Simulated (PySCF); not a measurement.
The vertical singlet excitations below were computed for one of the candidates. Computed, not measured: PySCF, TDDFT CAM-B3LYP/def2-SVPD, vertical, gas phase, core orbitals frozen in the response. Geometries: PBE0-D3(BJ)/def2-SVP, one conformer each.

```
state  E (eV)  λ (nm)       f
   S1    5.74   215.9  0.0008
   S2    6.11   203.1   0.019
   S3    6.32   196.1   0.016
   S4    6.53   189.9   0.015
   S5    6.65   186.5   0.011
   S6    6.86   180.7  0.0028
   S7    7.09   174.9  0.0062
   S8    7.26   170.7   0.012
   S9    7.30   169.9   0.024
  S10    7.57   163.9   0.039
```

Task: Which structure fits? All have the formula C5H15NSi2.
A. `C/C=C\C[SiH2][SiH2]NC`
B. `C[SiH2]/C=C\[SiH2]N(C)C`
C. `CC/C=C\[SiH2]N[SiH2]C`
D. `CC(C)[Si@@H]1CC[SiH2]N1`
E. `CN([SiH2][SiH3])C1CCC1`

Result: E. Its S1 lies at 5.74 eV; the nearest of the others has S1 at 5.47 eV. S1 is HOMO→LUMO+2 (45%), HOMO→LUMO+1 (31%), HOMO→LUMO (18%). Löwdin shares by element: HOMO nitrogen 50%, carbon 15% or more, silicon 8% or more (atoms not listed hold the other 27%); LUMO silicon 45%, carbon 7% or more, hydrogen 5% or more (atoms not listed hold the other 43%). At the same level the other candidates give, for their lowest levels:
- `CC(C)[Si@@H]1CC[SiH2]N1`: 6.31 eV (f 0.006); 6.91 eV (f 0.021); 7.28 eV (f 0.011); 7.33 eV (f 0.006); 7.54 eV (f 0.024); T1 6.01 eV; HOMO -8.37, LUMO 1.12 eV
- `C[SiH2]/C=C\[SiH2]N(C)C`: 4.90 eV (f 0.003); 5.75 eV (f 0.015); 6.10 eV (f 0.062); 6.34 eV (f 0.244); 6.67 eV (f 0.058); T1 3.85 eV; HOMO -7.74, LUMO 0.06 eV
- `C/C=C\C[SiH2][SiH2]NC`: 5.47 eV (f 0.001); 6.22 eV (f 0.009); 6.45 eV (f 0.009); 6.56 eV (f 0.238); 6.70 eV (f 0.080); T1 4.17 eV; HOMO -7.91, LUMO 0.81 eV
- `CC/C=C\[SiH2]N[SiH2]C`: 6.06 eV (f 0.024); 6.50 eV (f 0.009); 6.67 eV (f 0.523); 7.15 eV (f 0.020); 7.23 eV (f 0.002); T1 4.10 eV; HOMO -8.45, LUMO 0.69 eV

Conformer computed: `[CH3:1][N:2]([SiH2:3][SiH3:4])[CH:5]1[CH2:6][CH2:7][CH2:8]1`: C1–N2–Si3–Si4 -19°, C1–N2–C5–C6 -72°.
Triplets come from the Tamm–Dancoff approximation.

Run times: 5 timed runs behind this (TDDFT CAM-B3LYP/def2-SVPD; inputs of 23 atoms) took 3.1 to 13 min of wall time each (median 6.9 min), on one thread of various AMD EPYC, Arm Neoverse and Intel Xeon processors. The hosts were shared, so the times are rough.
